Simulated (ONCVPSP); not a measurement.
**LDA (Perdew-Zunger) ONCV dataset for Cu (Z = 29), fully relativistic all-electron reference.**

ONCVPSP 4.0.1 input, shortened (lines: element, Z, core and valence counts, functional; n l f; lmax; l rc ep ncon nbas qcut; lloc lpopt rc5 dvloc0; l nproj debl; icmod fcfact rcfact), LDA (Perdew-Zunger), fully relativistic:

```
  Cu 29.00    3    3        3      upf
    1    0    2.00
    2    0    2.00
    2    1    6.00
    3    0    2.00
    3    1    6.00
    3    2    8.00
    2
    0    0.75    0.00    4    9    9.10
    1    1.15    0.00    4    7   12.30
    2    0.85    0.00    5    9   20.80
    4    5    0.55    1.00
    0    2    1.90
    1    2    2.70
    2    3    1.00
    2    0.50    0.90
```

Open shells are filled in proportion to 2j + 1.

In the s channel the program set the typed energies aside and used -5.884, 0.250 Ha. In the p channel the program set the typed energies aside and used -4.293, 0.250 Ha (j = l + 1/2; the other j can differ). In the d channel the program set the typed energies aside and used -1.805, 0.250, 1.250 Ha (j = l + 1/2; the other j can differ).

All-electron outer shells of the reference configuration (LDA (Perdew-Zunger), scalar-relativistic, ld1.x):

| shell | level (eV) | outermost node (bohr) | outermost maximum (bohr) |
| --- | --- | --- | --- |
| 3s | -160.16 | 0.29 | 0.61 |
| 3p | -117.73 | 0.26 | 0.62 |
| 3d | -49.25 | – | 0.58 |

Estimate the cutoffs (Ha) at which the residual kinetic energy of the hardest occupied pseudo-wave falls to 1 and 0.1 mHa per electron.

379 Ha and 444 Ha.

What does a ghost test show?

No bound ghost flagged; GHOST(+) flagged for s at 544.9 eV.

Which valence shell sets the plane-wave cutoff?

3s: 379 Ha for 1 mHa per electron, against 154 Ha for 3d.

Its largest configuration-test error is +47 meV (3s2 3p6 3d10). 1 of 4 tests not solved or not reliable.

Run time: the ONCVPSP run behind this took 9.3 s of wall time on one thread (processor not recorded).
